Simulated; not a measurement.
The fermium ion Fm5+ is in [Rn] 5f9. Method: non-relativistic Kohn-Sham, PBE, spin-polarised, spherical densities, point nucleus; computed with a radial shooting solver on a logarithmic mesh with Libxc functionals. Open shells are filled with parallel spins first. One electron is removed from 6p, 6s, 5d, 5f in turn, with full relaxation. Which removal costs least, and what does each cost?

Answer. 6p 84.466 eV; 5f 87.567 eV; 6s 103.34 eV; 5d 218.95 eV. The 6p electron leaves first.

Timing: 5 timed runs behind this needed 0.18 to 0.19 s of wall time each (median 0.18 s), on one thread (processor not recorded).
